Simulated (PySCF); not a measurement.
AsFGaH5, neutral, multiplicity 1. Atoms are numbered in the order given.

```xyz
8

Ga     0.3513    -1.2795     0.0000
H      0.9754    -1.5168     1.4180
H      0.9754    -1.5168    -1.4180
F     -1.4406    -1.2633     0.0000
As     0.0258     1.4423     0.0000
H     -0.8569     1.9250     1.1322
H     -0.8569     1.9250    -1.1322
H      0.9867     2.6202     0.0000
```
Charge 0, spin multiplicity 1.

Geometry: B3LYP-D3(BJ)/def2-SVP. The structure was generated by enumeration; whether it is a known compound was not checked.

All values below come from HF/def2-TZVPD (PySCF).

Isolated molecule, no solvent.

Computed frontier levels, gap, dipole moment and polarisability:
| Item | Value |
|---|---|
| highest occupied level | -11.36 eV |
| lowest empty level | 1.58 eV |
| orbital gap | 12.95 eV |
| dipole moment | 3.95 D |
| quadrupole, principal values (traceless, Buckingham form, about the centre of nuclear charge) | -6.38, -0.68, 7.06 D·Å |
| mean static polarisability | 61.2 bohr³ (9.07 Å³) |
| polarisability, principal values | 53.9, 58.1, 71.7 bohr³ |
